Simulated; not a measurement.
Start from `CNC[TeH]` and change one element to get `CNCS`.

PBE0-D4/def2-TZVP geometries, multiplicity 1. Each molecule was computed in one conformer, which needn't be the lowest.

Elements past krypton have def2 core potentials.

| property | `CNC[TeH]` |
| --- | --- |
| HOMO energy (PBE/def2-TZVPP) / eV | -5.03 |
| HOMO–LUMO gap (B3LYP/def2-TZVPP) / eV | 5.05 |
| size of the dipole moment (B3LYP/def2-TZVPP) / D | 1.81 |
| size of the dipole moment (PBE/def2-TZVPP) / D | 1.80 |
| ideal-gas entropy at 298 K and 1 bar (rigid rotor, harmonic PBE0-D4/def2-TZVP) / J/(mol·K) | 344 |
| LUMO energy (ωB97M-V/def2-TZVPP) / eV | 1.21 |

Question: Give the same properties after the change, and the shifts. (Best estimate.)

Answer: Computed: 
```csv
property,`CNCS`,shift
HOMO energy (PBE/def2-TZVPP) / eV,-5.26,-0.23
HOMO–LUMO gap (B3LYP/def2-TZVPP) / eV,6.55,1.50
size of the dipole moment (B3LYP/def2-TZVPP) / D,2.20,0.39
size of the dipole moment (PBE/def2-TZVPP) / D,2.15,0.35
"ideal-gas entropy at 298 K and 1 bar (rigid rotor, harmonic PBE0-D4/def2-TZVP) / J/(mol·K)",319,-25
LUMO energy (ωB97M-V/def2-TZVPP) / eV,2.18,0.97
```

With PBE0 the HOMO falls by 0.53 eV and the LUMO rises by 1.02 eV, so the gap widens by about 1.55 eV. PBE moves the HOMO by -0.23 eV and ωB97M-V by -0.71 eV. Dipoles are sizes alone; their direction can turn. Modes under 60 cm⁻¹, often nearly free rotors, make the harmonic entropy too high.

B3LYP here is the variant with VWN-RPA as its local correlation; programs differ in this.

Spin–orbit coupling is left out; it splits and shifts lone-pair levels of the heavy atoms by tenths of an eV.

Positive LUMOs are unbound, so they and the gaps depend on the basis.

Wall-clock times of runs on species here (11 atoms): PBE0-D4/def2-TZVPP single point (2 runs), 2.8 to 3.3 s each; B97M-V/def2-TZVPP single point (2 runs), 9 to 9.5 s each; wB97M-V/def2-TZVPP single point (2 runs), 12 s each; PBE0-D4/def2-TZVP relaxation (2 runs), 28 to 39 s each; PBE0-D4/def2-TZVP vibrational analysis (2 runs), 2.3 to 2.5 min each. They ran on 2 to 4 threads of AMD EPYC 7B13 (where recorded). Some hosts were shared with other jobs. The program was a development build.
